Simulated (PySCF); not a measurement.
All values below come from M06-2X/def2-TZVP // B3LYP-D3(BJ)/def2-SVP run with PySCF. Isolated molecules, 0 K electronic values unless said otherwise. One relaxed conformer stands for a flexible species; it need not be the lowest. Delta-SCF ions had no search for a lower state. 

Reference species: [B(CH3)3(H2O)] (neutral, multiplicity 1).

- HOMO = -9.09 eV
- S1 oscillator strength = 0.014
- HOMO–LUMO gap = 9.65 eV
- vertical ionisation energy (Delta-SCF) = 10.07 eV

After one change: the HOMO rises by 0.58 eV; the S1 oscillator strength drops by 0.014; the HOMO–LUMO gap rises by 0.08 eV; the vertical ionisation energy (Delta-SCF) falls by 0.70 eV.

Task: Name the change that produced these shifts. The new species is one of these.
A) [B(CH3)3(pyridine)]
B) [B(CH3)3(CH3CN)]
C) [B(CH3)3(CH3OH)]
D) [B(CH3)3(S(CH3)2)]

Result: D, [B(CH3)3(S(CH3)2)]
